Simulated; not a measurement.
The gradient vanishes at this geometry of GeI4.

```xyz
5

Ge     0.0000     0.0000     0.0000
I      2.0459     0.0000    -1.4474
I      0.0000     2.0459     1.4474
I     -2.0459     0.0000    -1.4474
I      0.0000    -2.0459     1.4474
```
Charge 0, spin multiplicity 1.

Problem. A frequency calculation with PBE0/def2-TZVP with def2 ECPs, restricted follows. What does it show?

Solution. Minimum. Modes (cm⁻¹): 52, 52, 79, 79, 79, 162, 270, 270, 270.
